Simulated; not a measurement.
`[NH]=[Ta]([NH2])([OH])[F]` + `C[SiH](F)[SiH2]Cl` → `[NH]=[Ta]([NH2])([OH])[Cl]` + `C[SiH](F)[SiH2]F`  (redistribution)

Isolated molecules relaxed with PBE0-D4/def2-TZVP; ΔE leaves out vibrations. CCSD(T)/CBS adds triple-zeta CCSD(T) − MP2 to the extrapolated MP2 energy (def2 sets, frozen cores). DFT in def2-TZVPP. HSE06 is defined as in plane-wave codes. Elements past krypton have def2 core potentials. For Ta outer-core shells are correlated without core-valence functions, which leaves a few kJ/mol of doubt a bond. Each species was taken in one conformer, which may not be the lowest.

```json
{"species": "`[NH]=[Ta]([NH2])([OH])[F]`", "HSE06-D4 energy (Eh)": "-344.01979"}
{"species": "`C[SiH](F)[SiH2]Cl`", "HSE06-D4 energy (Eh)": "-1180.39924"}
{"species": "`[NH]=[Ta]([NH2])([OH])[Cl]`", "HSE06-D4 energy (Eh)": "-704.28712"}
{"species": "`C[SiH](F)[SiH2]F`", "HSE06-D4 energy (Eh)": "-820.13820"}
```

Question: Work out ΔE.

Answer: ΔE = (-704.28712) + (-820.13820) − (-344.01979) − (-1180.39924) = -0.00629 Eh = -16.5 kJ/mol. CCSD(T)/CBS gives -25.9 kJ/mol.

Largest T1 diagnostic among the species: 0.018.

From PBE to PBE0 (25 % exact exchange), in def2-TZVPP and without D4, ΔE moves by −4.5 kJ/mol. At CCSD(T), def2-SVP lies +12.6 kJ/mol from the extrapolated value and def2-TZVPP −0.4 kJ/mol.

Wall-clock times of runs on species here (9 to 11 atoms): PBE0-D4/def2-TZVPP single point (4 runs), 2.5 to 4.3 s each; CCSD(T)/def2-SVP single point (4 runs), 3.6 to 18 s each; PBE0-D4/def2-TZVP vibrational analysis (4 runs), 1.7 to 3.2 min each; CCSD(T)/def2-TZVPP single point (4 runs), 1.7 to 6.9 min each. They ran on 4 threads of various Arm Neoverse and Intel Xeon processors. The hosts were shared, and the program was a development build.
